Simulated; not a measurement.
Gas-phase electronic energies from the program, PBE0-D4/def2-TZVP geometries. CBS: MP2 limit from def2 TZ/QZ plus the TZ coupled-cluster correction, frozen cores. DFT in def2-TZVPP. For Se outer-core shells are correlated without core-valence functions, which leaves a few kJ/mol of doubt a bond. Scalar relativity is left out up to krypton. Each species was taken in one conformer, which may not be the lowest.

Consider the ligand exchange at a B–C bond: `CBCCO` + `OC=[Se]` → `CBOC=[Se]` + ethanol.

```csv
species,r2SCAN-D4 energy (Eh)
`CBCCO`,-219.75221
`OC=[Se]`,-2516.03843
`CBOC=[Se]`,-2580.82204
`CCO`,-155.01475
```

Work out ΔE.

ΔE = (-2580.82204) + (-155.01475) − (-219.75221) − (-2516.03843) = -0.04615 Eh = -121.2 kJ/mol. CCSD(T)/CBS gives -125.6 kJ/mol.

Largest T1 diagnostic among the species: 0.017.

In def2-TZVPP, CCSD(T) changes the Hartree–Fock value by +6.0 kJ/mol (the triples alone add −0.7 kJ/mol) and MP2 changes it by +5.5 kJ/mol.

Wall-clock times of runs on species here: CCSD(T)/def2-TZVPP single point (4 runs), 21 s to 2.4 min each. They ran on 2 to 4 threads of various AMD EPYC, Arm Neoverse and Intel Xeon processors (where recorded). Some shared hosts; development build.
